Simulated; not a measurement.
## Nudged elastic band run: C2H3OSi, charge -1

Input file:

```yaml
crystal:
  periodic: [false, false, false]
  atoms:
    - { symbol: C, position_ang: [-0.752259, 1.226248, -0.273228] }
    - { symbol: C, position_ang: [0.008615, 0.339128, 0.350485] }
    - { symbol: Si, position_ang: [1.028231, -0.718668, 1.308133] }
    - { symbol: O, position_ang: [1.211722, -2.137284, 0.281721] }
    - { symbol: H, position_ang: [-0.360719, 2.011259, -0.944798] }
    - { symbol: H, position_ang: [-1.852603, 1.267643, -0.183163] }
    - { symbol: H, position_ang: [0.717013, -1.988326, -0.53914] }
total_charge: -1
basis:
  gaussian: { orbitals: "6-31G*" }
hamiltonian:
  xc: b3lyp
neb:
  order_check: false
  images: 5
  f_tol: 0.05
  max_iterations: 60
  initial_path: linear
  final_atoms:
    - { symbol: C, position_ang: [-0.84916786, 1.43821687, -0.25686917] }
    - { symbol: C, position_ang: [-0.12303527, 0.41478845, 0.16373588] }
    - { symbol: Si, position_ang: [0.87581569, -0.78208667, 0.95094381] }
    - { symbol: O, position_ang: [0.96039495, -2.11885242, -0.19637544] }
    - { symbol: H, position_ang: [-0.44193487, 2.28384403, -0.83818363] }
    - { symbol: H, position_ang: [-1.93392064, 1.53779087, -0.07714704] }
    - { symbol: H, position_ang: [1.51184801, -2.77370112, 0.25390558] }
```

Run as:

```bash
$ dft run input.yaml --threads 1 --pin off --max-ram 2048MiB --backend cpu --events-out ev --progress --plain --runs-dir out
```

Output, in part (warnings, iteration lines, the closing report on the highest movable image, with atoms numbered from 0):

```
NEB end point (image 0): max|allowed force component| = 2.482e-3 eV/Å (the criterion of neb.relax_end_points is 1.000e-2)
NEB end point (image 6): max|allowed force component| = 3.952e-3 eV/Å (the criterion of neb.relax_end_points is 1.000e-2)
NEB iter   1: max|band force component| = 1.685e0 eV/Å  barrier→ = 0.8023 eV  barrier← = 0.7059 eV  Δτ_max = 0.1499 Å  (182 SCF iters)
NEB iter   2: max|band force component| = 1.381e0 eV/Å  barrier→ = 0.7383 eV  barrier← = 0.6419 eV  Δτ_max = 0.1943 Å  (152 SCF iters)
NEB iter   3: max|band force component| = 1.066e0 eV/Å  barrier→ = 0.5688 eV  barrier← = 0.4723 eV  Δτ_max = 0.0997 Å  (156 SCF iters)
NEB iter   4: max|band force component| = 1.071e0 eV/Å  barrier→ = 0.5259 eV  barrier← = 0.4294 eV  Δτ_max = 0.0500 Å  (153 SCF iters)
NEB iter   5: max|band force component| = 1.074e0 eV/Å  barrier→ = 0.4789 eV  barrier← = 0.3825 eV  Δτ_max = 0.0498 Å  (154 SCF iters)
NEB iter   6: max|band force component| = 7.547e-1 eV/Å  barrier→ = 0.3893 eV  barrier← = 0.2929 eV  Δτ_max = 0.0502 Å  (153 SCF iters)
NEB iter   7: max|band force component| = 5.012e-1 eV/Å  barrier→ = 0.3093 eV  barrier← = 0.2128 eV  Δτ_max = 0.0501 Å  (154 SCF iters)
NEB iter   8: max|band force component| = 4.115e-1 eV/Å  barrier→ = 0.2578 eV  barrier← = 0.1614 eV  CI = image 3  Δτ_max = 0.0501 Å  (154 SCF iters)
NEB iter   9: max|band force component| = 4.793e-1 eV/Å  barrier→ = 0.2330 eV  barrier← = 0.1365 eV  CI = image 3  Δτ_max = 0.0502 Å  (152 SCF iters)
NEB iter  10: max|band force component| = 4.830e-1 eV/Å  barrier→ = 0.2101 eV  barrier← = 0.1137 eV  CI = image 3  Δτ_max = 0.0518 Å  (149 SCF iters)
NEB iter  11: max|band force component| = 5.379e-1 eV/Å  barrier→ = 0.1946 eV  barrier← = 0.0981 eV  CI = image 3  Δτ_max = 0.0250 Å  (153 SCF iters)
NEB iter  12: max|band force component| = 2.704e-1 eV/Å  barrier→ = 0.1916 eV  barrier← = 0.0951 eV  CI = image 3  Δτ_max = 0.0503 Å  (150 SCF iters)
NEB iter  13: max|band force component| = 3.061e-1 eV/Å  barrier→ = 0.1906 eV  barrier← = 0.0941 eV  CI = image 4  Δτ_max = 0.0250 Å  (155 SCF iters)
NEB iter  14: max|band force component| = 2.318e-1 eV/Å  barrier→ = 0.1883 eV  barrier← = 0.0918 eV  CI = image 4  Δτ_max = 0.0251 Å  (149 SCF iters)
NEB iter  15: max|band force component| = 1.700e-1 eV/Å  barrier→ = 0.1861 eV  barrier← = 0.0897 eV  CI = image 4  Δτ_max = 0.0250 Å  (149 SCF iters)
NEB iter  16: max|band force component| = 2.649e-1 eV/Å  barrier→ = 0.1864 eV  barrier← = 0.0900 eV  CI = image 4  Δτ_max = 0.0125 Å  (154 SCF iters)
NEB iter  17: max|band force component| = 1.084e-1 eV/Å  barrier→ = 0.1868 eV  barrier← = 0.0904 eV  CI = image 4  Δτ_max = 0.0250 Å  (143 SCF iters)
NEB iter  18: max|band force component| = 9.250e-2 eV/Å  barrier→ = 0.1876 eV  barrier← = 0.0912 eV  CI = image 4  Δτ_max = 0.0499 Å  (147 SCF iters)
NEB iter  19: max|band force component| = 5.044e-1 eV/Å  barrier→ = 0.1886 eV  barrier← = 0.0922 eV  CI = image 4  Δτ_max = 0.0250 Å  (147 SCF iters)
NEB iter  20: max|band force component| = 1.894e-1 eV/Å  barrier→ = 0.1893 eV  barrier← = 0.0929 eV  CI = image 4  Δτ_max = 0.0163 Å  (150 SCF iters)
NEB iter  21: max|band force component| = 3.085e-2 eV/Å  barrier→ = 0.1893 eV  barrier← = 0.0929 eV  CI = image 4  Δτ_max = 0.0000 Å  (270 SCF iters)
Total energy: -12046.18989249 eV, -442.6893133482 hartree
Atom 0 at    -0.661505     1.466393     0.069623 Å, force     0.009541    -0.011731     0.031736 eV/Å
Atom 1 at    -0.005579     0.340358     0.307376 Å, force     0.014016     0.018929     0.002807 eV/Å
Atom 2 at     0.938360    -1.032236     0.861521 Å, force    -0.017477    -0.011720    -0.004235 eV/Å
Atom 3 at     1.171711    -2.031675    -0.586367 Å, force    -0.006398    -0.003540    -0.019913 eV/Å
Atom 4 at    -0.171565     2.407006    -0.229471 Å, force     0.002164     0.001908    -0.014899 eV/Å
Atom 5 at    -1.756092     1.565176     0.151438 Å, force    -0.010443    -0.008999    -0.013492 eV/Å
Atom 6 at     0.484671    -2.715022    -0.574109 Å, force     0.008595     0.015153     0.017996 eV/Å
Dipole moment:    -0.369355    -0.028145    -0.309551 e Å
```

The forces met the threshold. Another band between the same ends (5 images) ends at a top of the same energy, where a vibrational analysis finds 1 clearly imaginary mode. Limits of this set-up: an anion without diffuse functions, the dipole of an ion depends on the origin.

Final band (atoms are numbered from 1 in the order of the input):

```tsv
image	path coordinate (Å)	energy (eV)	dihedral C2–Si3–O4–H7 (°)
0	0.00	0.000	0
1	0.31	0.024	-15
2	0.62	0.091	-40
3	0.93	0.164	-68
4	1.23	0.189	-96
5	1.73	0.139	-139
6	2.22	0.096	-180
```

The run took 2.3 min on 1 thread of Intel(R) Xeon(R) 6975P-C (Granite Rapids) (shared host), peak memory 0.24 GiB.
